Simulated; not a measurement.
Reactions of C$_{4}$H$_{4}$O$_{2}$, SMILES `C#CCOC=O`.

Isolated molecules relaxed with PBE0-D4/def2-TZVP; ΔE leaves out vibrations. CBS: MP2 limit from def2 TZ/QZ plus the TZ coupled-cluster correction, frozen cores. This one scheme is used for every species. DFT in def2-TZVPP. def2 core potentials past Kr. For Ga, Te outer-core shells are correlated without core-valence functions, which leaves a few kJ/mol of doubt a bond. Scalar relativity is left out up to krypton. Each species was taken in one conformer, which may not be the lowest.

```csv
reaction,B2PLYP (kcal/mol),ωB97X-V (kcal/mol),ωB97M-V (kcal/mol)
`C#CCOC=O` + NH₃ → `NCOC=O` + `C#C`,3.7,3.1,3.4
`C#CCOC=O` + H₂S → `C#CCS` + `O=CO`,-6.6,-6.0,-6.7
`C#CCOC=O` → `C#CC(=O)OC`,-1.9,-1.1,-1.1
`C#CCOC=O` + `[F][GaH][SH]` → `C#C[S][GaH][F]` + `COC=O`,3.8,4.8,4.9
`C#CCOC=O` + H₂S → `O=COCS` + `C#C`,6.0,5.7,5.5
`C#CCOC=O` + `O[SiH3]` → `C#CO[SiH3]` + `COC=O`,13.7,13.1,13.9
`C#CCOC=O` + `[SiH3][TeH]` → `O=C[Te][SiH3]` + `C#CCO`,10.5,13.6,12.5
`C#CCOC=O` + `O[SiH2][SiH2]O` → `O=CO[SiH2][SiH2]O` + `C#CCO`,-1.2,-1.8,-2.1
`C#CCOC=O` → `Oc1ccco1`,-24.7,-29.3,-28.7
```

Problem. Give the CCSD(T)/CBS values in the same order. (Best estimate.)

Solution. The program gave: 4.0, -6.8, -1.3, 4.7, 5.3, 15.7, 9.7, -1.5, -26.6 kcal/mol.

Largest T1 diagnostic: 0.016, for `O=CO`.

Wall times of runs on species here (3 to 12 atoms): PBE0-D4/def2-TZVPP single point (20 runs), 0.25 to 5 s each on 2 to 4 threads, plus one NVIDIA H100 GPU for one of the runs; PBE0-D4/def2-TZVP vibrational analysis (17 runs), 2.9 s to 3 min each on 2 to 4 threads. They ran on various AMD EPYC, Arm Neoverse and Intel Xeon processors (where recorded). Some hosts and some GPUs were shared, and the program was a development build.
